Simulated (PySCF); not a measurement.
**Telling isomers of C5H9NO2 apart by NMR**

- NMR shieldings at PBE0/pcSseg-1/GIAO
- GFN2-xTB geometry
- code: PySCF 2.14.0 with density-fitted response routines
- one conformer, no solvent model, fast rotation and ring inversion assumed for equivalent nuclei, non-relativistic Hamiltonian

Scale: TMS for 1H, 13C (reference shieldings calculated alike). Where no couplings were computed, multiplicities follow the n + 1 count of equivalent neighbours, and m marks all less simple cases (inequivalent or close neighbours, rings, F or P nearby). Acid and N–H amide carbonyl carbons lie up to 10 ppm further downfield in solution (hydrogen bonding). Shifts are as computed. Against solution values, carbons near 30 ppm lie about +3 ppm off and those near 130 ppm about +5 ppm. Of 1211 compounds with measured shifts, 218 miss one by over three times the rms of a fit or turn the order of signals round; such compounds aren't used in these exercises. Groups on amide-type nitrogens are kept apart (slow C–N rotation). OH and NH positions are gas-phase values without hydrogen bonding to other molecules.

(1) Tabulate the signals of `CNC(=O)[C@@H](C)C=O`, `CC(=O)[C@H](C)C(N)=O` and their relative energies.

(2) What is the quickest way to tell CNC(=O)[C@@H](C)C=O from CC(=O)[C@H](C)C(N)=O?

Answers

(1) 
```tsv
SMILES	carbon types	δC	δH	E rel. (kcal/mol)
CNC(=O)[C@@H](C)C=O	1×C 2×CH 2×CH3	214.3, 166.0, 55.5, 27.3, 12.1	9.81 (d, 1H), 6.18 (br, 1H), 3.06 (d, 3H), 2.93 (m, 1H), 1.52 (d, 3H)	10.9
CC(=O)[C@H](C)C(N)=O	2×C 1×CH 2×CH3	217.8, 169.8, 58.7, 29.1, 13.7	6.22 (br, 1H), 4.33 (br, 1H), 3.14 (q, 1H), 2.22 (s, 3H), 1.42 (d, 3H)	0.0
```

Energies are electronic energies at PBE0/pcSseg-1 on these geometries, without zero-point or thermal terms, each for the one conformer computed, which needn't be the lowest.

(2) Both give the same number of carbon signals, but DEPT or the intensities differ. The first has an aldehyde carbonyl carbon (CH) at 214.3 ppm, the second a ketone carbonyl carbon (C) at 217.8 ppm. In the proton spectra the most deshielded non-exchanging signals are 9.81 (d, 1H) and 3.14 (q, 1H).

Of two timed runs behind this (PBE0/pcSseg-1 NMR shielding; inputs of 17 atoms), the shorter took 24 s of wall time and the longer 47 s, on one thread (processor not recorded).
